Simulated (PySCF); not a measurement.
Ga(H)(Cl)2(OH2) (Cl2GaH3O), SMILES O.[Cl][GaH][Cl] (of its parts, which are bonded in the computed structure), neutral, multiplicity 1.

Geometry optimised at B3LYP-D3(BJ)/def2-SVP. The structure was generated by enumeration; whether it is a known compound was not checked.

Computed with PySCF with B3LYP-D3(BJ)/def2-SVP.

Frequencies are harmonic and unscaled.

Computed normal modes with their intensities:
| mode | ν (cm⁻¹) | IR (km/mol) | Raman (Å⁴/amu) | depolarisation | moving atoms (share of kinetic energy) |
|---|---|---|---|---|---|
| 1 | 111 | 0.0 | 0.3 | 0.75 | O 51 %, Cl 24 %, H 16 %, Ga 9 % |
| 2 | 125 | 7.4 | 2.1 | 0.72 | Cl 72 %, Ga 16 %, O 10 % |
| 3 | 155 | 35.6 | 1.6 | 0.75 | Cl 34 %, Ga 31 %, O 24 %, H 11 % |
| 4 | 269 | 48.3 | 2.1 | 0.75 | H 97 % |
| 5 | 313 | 27.4 | 0.1 | 0.75 | O 62 %, Ga 23 % |
| 6 | 385 | 17.6 | 9.9 | 0.06 | Cl 69 %, Ga 21 %, O 9 % |
| 7 | 400 | 90.1 | 2.3 | 0.75 | Cl 61 %, Ga 36 % |
| 8 | 539 | 1.2 | 8.1 | 0.74 | H 91 % |
| 9 | 593 | 50.9 | 16.6 | 0.75 | H 96 % |
| 10 | 610 | 441.2 | 3.1 | 0.59 | H 86 %, O 12 % |
| 11 | 678 | 77.5 | 4.8 | 0.75 | H 89 % |
| 12 | 1603 | 73.7 | 4.1 | 0.75 | H 93 % |
| 13 | 2039 | 115.9 | 181.7 | 0.18 | H 99 % |
| 14 | 3698 | 50.6 | 69.6 | 0.07 | H 96 % |
| 15 | 3784 | 152.1 | 14.8 | 0.75 | H 93 % |
